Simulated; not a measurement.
The numbers below are computed, except where a source is named.
Th53+, 37 electrons, occupied as [Kr] 4d1. Level of theory: Dirac Kohn-Sham, PBE, spin-unpolarised, spherical densities, finite nucleus; open shells fill j = l - 1/2 first; Fermi nuclear charge, rms radius 5.7848 fm (a radial shooting solver on a logarithmic mesh with Libxc functionals).

Radial electron density D(r) = 4 pi r^2 rho(r):

r (bohr)   D(r) (e/bohr)
0.0008982          17.65
0.001133           24.08
0.00144            32.79
0.001831           43.95
0.002327           57.76
0.002958           74.07
0.003731           91.49
0.004743           109.7
0.006029           125.4
0.007665           135.7
0.009744           138.0
0.01239            132.6
0.01562            124.6
0.01986            122.3
0.02525            133.6
0.03209            155.7
0.0408             171.1
0.05145            163.0
0.06541            138.3
0.08315            130.6
0.1057             149.8
0.1344             150.5
0.1695             105.8
0.2154             59.88
0.2739             48.98
0.3482             37.37
0.4426             14.29
0.5582             2.403
0.7096            0.1320
0.902           0.001955

D(r) has 3 maxima, at r = 0.00921, 0.0425, 0.120 bohr, and minima at 0.0186, 0.0780 bohr, inside which lie 2.06, 10.89 electrons.

Cost: the run behind this took 0.09 s on one thread (processor not recorded).
